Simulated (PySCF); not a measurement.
# Assigning NMR signals

Molfile (atoms numbered from 1):
```
C5H6O2
     RDKit          3D

 13 13  0  0  0  0  0  0  0  0999 V2000
   -2.4077    0.0574   -0.8714 O   0  0  0  0  0  0  0  0  0  0  0  0
   -1.6952   -0.3377    0.2800 C   0  0  0  0  0  0  0  0  0  0  0  0
   -0.2217   -0.1148    0.1516 C   0  0  0  0  0  0  0  0  0  0  0  0
    0.8347   -0.9747    0.1072 C   0  0  0  0  0  0  0  0  0  0  0  0
    1.9939   -0.1728   -0.0382 C   0  0  0  0  0  0  0  0  0  0  0  0
    1.5555    1.1123   -0.0780 C   0  0  0  0  0  0  0  0  0  0  0  0
    0.2174    1.1609    0.0371 O   0  0  0  0  0  0  0  0  0  0  0  0
   -2.1917    0.9781   -1.0606 H   0  0  0  0  0  0  0  0  0  0  0  0
   -2.0720    0.2034    1.1626 H   0  0  0  0  0  0  0  0  0  0  0  0
   -1.8908   -1.4035    0.4083 H   0  0  0  0  0  0  0  0  0  0  0  0
    0.7954   -2.0423    0.1720 H   0  0  0  0  0  0  0  0  0  0  0  0
    3.0071   -0.5119   -0.1052 H   0  0  0  0  0  0  0  0  0  0  0  0
    2.0708    2.0461   -0.1831 H   0  0  0  0  0  0  0  0  0  0  0  0
  1  2  1  0
  2  3  1  0
  3  4  2  0
  4  5  1  0
  5  6  2  0
  6  7  1  0
  7  3  1  0
  1  8  1  0
  2  9  1  0
  2 10  1  0
  4 11  1  0
  5 12  1  0
  6 13  1  0
M  END
```

Method: PBE0/pcSseg-1 with gauge-including orbitals, coordinates at the GFN2-xTB level, in PySCF 2.14 (fast rotation and ring inversion assumed for equivalent nuclei, gas phase, a single conformation, non-relativistic Hamiltonian).

References, each an isolated molecule treated in the same way: TMS for ¹³C (186.93 ppm) and ¹H (31.72 ppm).

(1) Assign these signals to the numbered atoms. ¹³C{¹H} NMR (computed): δ 161.4 (C), 146.9 (CH), 117.5 (CH), 114.7 (CH), 63.3 (CH2).

(2) Assign these signals to the numbered atoms. ¹H NMR (600 MHz, computed): δ 7.51 (m, 1H), 6.62 (m, 1H), 6.53 (m, 1H), 4.91 (s, 2H), 0.80 (br s, 1H).

Answers

(1) 
| δ (ppm) | atoms | environment | reason |
| --- | --- | --- | --- |
| 161.4 | C3 | substituted aromatic carbon next to the ring oxygen | – |
| 146.9 | C6 | aromatic CH next to the ring oxygen | – |
| 117.5 | C5 | aromatic CH | – |
| 114.7 | C4 | aromatic CH | – |
| 63.3 | C2 | sp3 CH2 bonded to O, on an aromatic ring | deshielded by the electronegative neighbour |

(2) 
7.51 → H13, hydrogen on an aromatic CH next to the ring oxygen: ring-current deshielding
6.62 → H12, hydrogen on an aromatic CH: ring-current deshielding
6.53 → H11, hydrogen on an aromatic CH
4.91 → H9/H10, hydrogen on an sp3 CH2 bonded to O, on an aromatic ring: its carbon carries O, which withdraws density
0.80 → H8, hydrogen on an alcohol oxygen: labile proton, position sensitive to the medium

H12 and H11 lie closer than the usual error of such a calculation, so a measured spectrum could show them in the other order.

OH/NH shifts are gas-phase values; hydrogen bonding in solution moves them, usually downfield. Shifts are as computed. Against solution values, carbons near 30 ppm lie about +3 ppm off and those near 130 ppm about +5 ppm. Of 1211 compounds with measured shifts, 218 miss one by over three times the rms of a fit or turn the order of signals round; such compounds aren't used in these exercises. No couplings were computed; multiplicities are counted from neighbouring protons, with m where these are inequivalent, close in shift, in a saturated or five-membered ring or joined by F or P, and br s for small geminal =CH2 splittings.

Cost: the PBE0/pcSseg-1 NMR shielding run behind this (13 atoms in its input) took 14 s (wall time) on one thread (processor not recorded).
